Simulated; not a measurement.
Molecule: dimethylborinic acid, C2H7BO, net charge 0, singlet state. SMILES: CB(C)O

Atoms: C1, B2, C3, O4, H5, H6, H7, H8, H9, H10, H11. Bonds: C1-B2, C1-H5, C1-H6, C1-H7, B2-C3, B2-O4, C3-H8, C3-H9, C3-H10, O4-H11.

Optimised bond lengths (Å) and angles (degrees) at several levels: SVWN5/def2-TZVP with the program; PBE0/def2-TZVP with the program; wB97X-V/def2-TZVP with the program.

| coordinate | SVWN5/def2-TZVP | PBE0/def2-TZVP | wB97X-V/def2-TZVP |
|---|---|---|---|
| C1-B2 | 1.556 | 1.570 | (withheld) |
| C1-H5 | 1.103 | 1.094 | (withheld) |
| C1-H6 | 1.100 | 1.091 | (withheld) |
| C1-H7 | 1.106 | 1.097 | (withheld) |
| B2-C3 | 1.562 | 1.576 | (withheld) |
| B2-O4 | 1.360 | 1.364 | (withheld) |
| C3-H8 | 1.103 | 1.094 | (withheld) |
| O4-H11 | 0.975 | 0.961 | (withheld) |
| B2-C1-H5 | 112.1 | 111.9 | 111.9 |
| B2-C1-H6 | 112.9 | 112.9 | (withheld) |

Task: Fill in the missing entries.

Result: 
- C1-B2, wB97X-V/def2-TZVP: 1.576
- C1-H5, wB97X-V/def2-TZVP: 1.095
- C1-H6, wB97X-V/def2-TZVP: 1.093
- C1-H7, wB97X-V/def2-TZVP: 1.098
- B2-C3, wB97X-V/def2-TZVP: 1.583
- B2-O4, wB97X-V/def2-TZVP: 1.370
- C3-H8, wB97X-V/def2-TZVP: 1.095
- O4-H11, wB97X-V/def2-TZVP: 0.962
- B2-C1-H6, wB97X-V/def2-TZVP: 112.8
